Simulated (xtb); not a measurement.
C₅H₁₅N₂Si, charge -1, singlet, from a rough starting geometry (a state made from the parent by changing its charge); GFN2-xTB (xtb 6.7.1).

The xtb input:
```
$ xtb mol.xyz --gfn 2 --chrg -1 --opt vtight --json

# file mol.xyz
23

C      2.28254304    -1.83813211    -0.57140671
N      0.95827161    -1.52615114    -0.42538396
Si     0.35427546     0.02193031    -0.07896564
C      0.96519940     1.51899987    -1.14088765
C      0.70630481     0.61732215     1.72645251
N     -1.39306496    -0.02497193    -0.29988117
C     -2.08347495     1.14323858    -0.04374077
C     -2.01358087    -1.24752394     0.03117760
H      2.55590063    -2.89352744    -0.25240577
H      2.63179314    -1.97931259    -1.65798816
H      3.08858336    -1.23918779    -0.09731684
H      2.06704389     1.50682790    -1.18048312
H      0.78049360     2.46039910    -0.68328837
H      0.58963397     1.50773986    -2.14253030
H      1.72120418     0.62004256     2.02126324
H      0.08680618     0.06709831     2.45046335
H      0.29944545     1.68276234     1.86099434
H     -2.31504378     1.24696283     1.06129437
H     -1.60307744     1.96941671    -0.38464135
H     -3.03216576     1.08261925    -0.55568360
H     -2.25955084    -1.24646524     1.10104557
H     -2.92676405    -1.34101897    -0.48257343
H     -1.32701161    -2.07123130    -0.16413053
```

What the program printed (banner, timings and long lists left out):

```
   ID    Z sym.   atoms
    1    6 C      1, 4, 5, 7, 8
    2    7 N      2, 6
    3   14 Si     3
    4    1 H      9-23

           -------------------------------------------------
          |                Calculation Setup                |
           -------------------------------------------------

           -------------------------------------------------
          |                 G F N 2 - x T B                 |
           -------------------------------------------------

          ...................................................
          :                      SETUP                      :
          :.................................................:
          :  # basis functions                  53          :
          :  # atomic orbitals                  52          :
          :  # shells                           32          :
          :  # electrons                        50          :
          :  max. iterations                   250          :
          :  Hamiltonian                  GFN2-xTB          :
          :  restarted?                      false          :
          :  GBSA solvation                  false          :
          :  PC potential                    false          :
          :  electronic temp.          300.0000000     K    :
          :  accuracy                    1.0000000          :
          :  -> integral cutoff          0.2500000E+02      :
          :  -> integral neglect         0.1000000E-07      :
          :  -> SCF convergence          0.1000000E-05 Eh   :
          :  -> wf. convergence          0.1000000E-03 e    :
          :  Broyden damping             0.4000000          :
          :  net charge                         -1          :
          :  unpaired electrons                  0          :
          ...................................................

 iter      E             dE          RMSdq      gap      omega  full diag
   1    -26.3524526 -0.263525E+02  0.444E+00    6.48       0.0  T
   2    -26.4392423 -0.867897E-01  0.450E+00    4.62       1.0  T
   3    -26.4529339 -0.136916E-01  0.347E+00    5.10       1.0  T
   4    -26.4006063  0.523276E-01  0.227E+00    4.46       1.0  T
   5    -26.4548311 -0.542248E-01  0.528E-01    5.34       1.0  T
   6    -26.4547422  0.888867E-04  0.241E-01    5.36       1.0  T
   7    -26.4549688 -0.226641E-03  0.500E-02    5.44       1.0  T
   8    -26.4549674  0.140348E-05  0.290E-02    5.45       1.0  T
[...]
 * total energy  :   -26.1173250 Eh     change       -0.2678083E-05 Eh
 * total energy  :   -26.1173265 Eh     change       -0.1510934E-05 Eh
 * total energy  :   -26.1173275 Eh     change       -0.9351281E-06 Eh
 * total energy  :   -26.1173285 Eh     change       -0.1055728E-05 Eh
 * total energy  :   -26.1173292 Eh     change       -0.7259358E-06 Eh
 * total energy  :   -26.1173298 Eh     change       -0.5863429E-06 Eh
 * total energy  :   -26.1173303 Eh     change       -0.4633384E-06 Eh
 * total energy  :   -26.1173302 Eh     change        0.3606060E-07 Eh
 * total energy  :   -26.1173306 Eh     change       -0.3523417E-06 Eh
 * total energy  :   -26.1173308 Eh     change       -0.1618613E-06 Eh
 * total energy  :   -26.1173310 Eh     change       -0.2069711E-06 Eh
 * total energy  :   -26.1173311 Eh     change       -0.9207588E-07 Eh
   *** GEOMETRY OPTIMIZATION CONVERGED AFTER 46 ITERATIONS ***
         :: total energy             -26.117331061309 Eh    ::
[...]
                            11 H    0.974
     2   7 N    2.958 --     3 Si   1.686     1 C    1.076
     3  14 Si   4.017 --     2 N    1.686     6 N    0.829     5 C    0.793
                             4 C    0.786
     4   6 C    3.938 --    12 H    1.011    14 H    1.004    13 H    0.999
                             3 Si   0.786
     5   6 C    3.936 --    15 H    1.002    16 H    1.002    17 H    0.996
                             3 Si   0.793
     6   7 N    3.143 --     7 C    1.071     8 C    1.065     3 Si   0.829
     7   6 C    3.997 --     6 N    1.071    19 H    0.991    20 H    0.975
                            18 H    0.971
     8   6 C    3.993 --     6 N    1.065    23 H    0.989    22 H    0.976
                            21 H    0.974
     9   1 H    1.000 --     1 C    0.978
    10   1 H    0.998 --     1 C    0.976
    11   1 H    0.998 --     1 C    0.974
    12   1 H    0.998 --     4 C    1.011
    13   1 H    0.999 --     4 C    0.999
    14   1 H    0.999 --     4 C    1.004
    15   1 H    0.999 --     5 C    1.002
    16   1 H    0.999 --     5 C    1.002
    17   1 H    0.999 --     5 C    0.996
    18   1 H    0.999 --     7 C    0.971
    19   1 H    1.000 --     7 C    0.991
    20   1 H    0.999 --     7 C    0.975
    21   1 H    0.999 --     8 C    0.974
    22   1 H    0.999 --     8 C    0.976
    23   1 H    0.998 --     8 C    0.989
 ---------------------------------------------------------------------------

Topologies differ in total number of bonds
Writing topology from bond orders to xtbtopo.mol

molecular dipole:
                 x           y           z       tot (Debye)
 q only:       -0.704       0.428       0.215
   full:       -0.824       1.333       0.640       4.303
molecular quadrupole (traceless):
                xx          xy          yy          xz          yz          zz
 q only:       -3.048       2.771      -0.040       1.573      -1.104       3.089
  q+dip:       -2.071       3.245      -1.640       1.012      -1.512       3.711
   full:        0.570       3.590      -3.336       0.384      -2.319       2.766

optimized geometry written to: xtbopt.xyz

           -------------------------------------------------
          | TOTAL ENERGY              -26.117331061309 Eh   |
          | GRADIENT NORM               0.000075881987 Eh/α |
          | HOMO-LUMO GAP               5.669651783046 eV   |
           -------------------------------------------------
```
